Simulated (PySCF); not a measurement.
# From a computed spectrum to the compound

A species of 3 atoms with charge 3 has these harmonic modes (PBE0, small Gaussian bases with core potentials, PySCF 2.14.0):

```
cm⁻¹  km/mol  symmetry
 271     0.1         π
 271     0.1         π
 280     8.2        σ+
2419     3.1        σ+
```

(1) Which species is it, and in which structure?

Results:

(1) [Lu(CO)]3+ (singlet in the valence; each metal's 4f electrons, 14 of them, lie in its core potential, out of spins and levels):
```xyz
3

Lu    0.0000    0.0000   -0.4298
C     0.0000    0.0000    2.0515
O     0.0000    0.0000    3.1620
```
Ideal gas at 298.15 K and 1 bar: S = 269.7 J/(mol K), Cp = 50.7 J/(mol K), H − H(0 K) = 12.2 kJ/mol (rigid rotor, harmonic modes, spin degeneracy alone, that of the 4f electrons in the core included). An lcecp potential fixes the number of 4f electrons, so in runs with it no electron can move into or out of that shell.
 This is one of several that fit.
